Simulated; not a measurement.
Calculated with an electronic-structure code (gas phase, PBE0-D4/def2-TZVP geometries, no zero-point term in ΔE). CCSD(T)/CBS adds triple-zeta CCSD(T) − MP2 to the extrapolated MP2 energy (def2 sets, frozen cores). Scalar relativity is left out up to krypton. One conformer a species, not always the lowest.

Reaction (redistribution): `N[CH2][ZnH]` + `CBCOC` → `CO[CH2][ZnH]` + `CBCN`

`N[CH2][ZnH]`:

Cartesian coordinates in Å:
```
N -1.009 0.620 0.379
C -0.206 -0.410 -0.289
Zn 1.671 -0.279 0.267
H -0.743 1.546 0.072
H -1.993 0.518 0.157
H -0.316 -0.435 -1.384
H -0.546 -1.389 0.067
H 3.142 -0.171 0.732
```

`CBCOC`:

```xyz
14

C     0.196    0.017    2.221
B     0.509    0.948    1.022
C     0.218    0.573   -0.461
O    -0.323   -0.712   -0.639
C    -0.563   -1.017   -1.983
H    -0.795    0.333    2.584
H     0.873    0.142    3.069
H     0.105   -1.036    1.951
H     0.961    2.049    1.198
H    -0.448    1.345   -0.894
H     1.161    0.687   -1.032
H    -0.977   -2.025   -2.027
H     0.363   -0.986   -2.575
H    -1.281   -0.317   -2.434
```

`CO[CH2][ZnH]`:

```xyz
10

C    -0.914   -0.532    1.246
O     0.262   -0.041    0.666
C     0.127    0.179   -0.727
Zn    1.849    0.860   -1.379
H    -0.729   -0.673    2.313
H    -1.748    0.173    1.118
H    -1.208   -1.494    0.803
H    -0.690    0.892   -0.925
H    -0.156   -0.757   -1.236
H     3.208    1.394   -1.879
```

`CBCN`:

Cartesian coordinates in Å:
```
C 0.884 0.784 -1.461
B 0.643 -0.044 -0.164
C -0.767 -0.167 0.481
N -0.927 -1.189 1.499
H 0.023 1.357 -1.813
H 1.157 0.073 -2.254
H 1.749 1.449 -1.371
H 1.582 -0.579 0.369
H -0.953 0.872 0.838
H -1.518 -0.306 -0.309
H -1.748 -1.035 2.069
H -0.124 -1.214 2.114
```

| species | CCSD(T)/def2-TZVPP energy (Eh) |
| --- | --- |
| `N[CH2][ZnH]` | -1873.94188 |
| `CBCOC` | -219.40255 |
| `CO[CH2][ZnH]` | -1933.02496 |
| `CBCN` | -160.31892 |

(1) Work out ΔE.

Largest T1 diagnostic among the species: 0.014.

Answers

(1) ΔE = (-1933.02496) + (-160.31892) − (-1873.94188) − (-219.40255) = 0.00055 Eh = +1.4 kJ/mol. CCSD(T)/CBS gives +1.4 kJ/mol.

Wall-clock times of runs on species here (8 to 14 atoms): PBE0-D4/def2-TZVPP single point (4 runs), 2.4 to 3.5 s each; PBE0-D4/def2-TZVP relaxation (4 runs), 21 to 54 s each; PBE0-D4/def2-TZVP vibrational analysis (3 runs), 98 s to 3.1 min each; CCSD(T)/def2-TZVPP single point (2 runs), 3.1 to 8.6 min each. They ran on 2 to 4 threads of Arm Neoverse V1 or Arm Neoverse V2. The hosts were shared, and the program was a development build.
